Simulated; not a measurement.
Gas-phase electronic energies from the program, PBE0-D4/def2-TZVP geometries. CCSD(T)/CBS adds triple-zeta CCSD(T) − MP2 to the extrapolated MP2 energy (def2 sets, frozen cores). This one scheme is used for every species. DFT in def2-TZVPP. One conformer a species, not always the lowest.

Consider the ligand exchange at a B–O bond: `BCBO` + H₂S → `BCBS` + H₂O.

`BCBO`:

Cartesian coordinates in Å:
```
B 0.918 0.897 0.764
C -0.436 0.534 0.118
B -0.418 -1.017 -0.177
O -0.334 -1.526 -1.427
H 1.762 1.484 0.149
H 1.166 0.551 1.883
H -0.675 1.114 -0.778
H -1.228 0.639 0.872
H -0.471 -1.821 0.709
H -0.285 -0.854 -2.113
```

H₂S:

```xyz
3

S     0.428    0.284    0.346
H     0.317   -0.950   -0.168
H    -0.745    0.666   -0.179
```

`BCBS`:

Z-matrix (Å, degrees):
```
C
B 1 1.565
B 1 1.551 2 104.4
H 1 1.091 2 112.7 3 123.9
H 1 1.098 2 105.3 3 -114.3
S 2 1.778 1 124.7 3 -101.6
H 2 1.195 1 121.6 3 75.9
H 3 1.197 1 120.9 2 105.3
H 3 1.197 1 120.3 2 -72.1
H 6 1.346 2 98.9 1 -1.3
```

H₂O:

Cartesian coordinates in Å:
```
O -0.031 -0.351 -0.166
H -0.457 -0.046 0.638
H 0.487 0.396 -0.473
```

CCSD(T)/CBS gives +10.2 kcal/mol.

Another level gave +11.6 kcal/mol. Which?
A. RPA@PBE/def2-TZVPP
B. CAM-B3LYP/def2-TZVPP
C. HF/def2-TZVPP
D. revPBE-D4/def2-TZVPP

A. RPA@PBE/def2-TZVPP 11.6, revPBE-D4 8.7, HF/def2-TZVPP 15.0, CAM-B3LYP 14.0 kcal/mol.

Largest T1 diagnostic among the species: 0.014.

Leaving LDA and LC-ωPBE aside and taking each functional with its dispersion term where it has one, the values, not all of them listed here, spread over 4.6 kcal/mol, from revPBE-D4 to CAM-B3LYP-D4. LDA lies +0.7 kcal/mol from PBE without D4. In def2-TZVPP, CCSD(T) changes the Hartree–Fock value by −3.9 kcal/mol (the triples alone add −0.8 kcal/mol) and MP2 changes it by −5.1 kcal/mol. At CCSD(T), def2-SVP lies +4.6 kcal/mol from the extrapolated value and def2-TZVPP +0.9 kcal/mol.

CCSD(T)/CBS has its own doubt, a few kJ/mol and more with outer-core shells, so smaller differences from it don't rank the levels.

Wall-clock times of runs on species here (3 to 10 atoms): revPBE-D4/def2-TZVPP single point (4 runs), 0.15 to 8.6 s each; PBE0-D4/def2-TZVPP single point (4 runs), 0.2 to 9.6 s each; CAM-B3LYP-D4/def2-TZVPP single point (4 runs), 0.25 to 12 s each; B3LYP-D4/def2-TZVPP single point (4 runs), 0.25 to 13 s each; PBE0-D4/def2-TZVP relaxation (4 runs), 0.6 s to 5.3 min each; PBE0-D4/def2-TZVP vibrational analysis (4 runs), 0.8 s to 5.5 min each. They ran on 2 threads of Arm Neoverse V2 or Intel Xeon at 2.5 GHz (where recorded). Some hosts were shared, and the program was a development build.
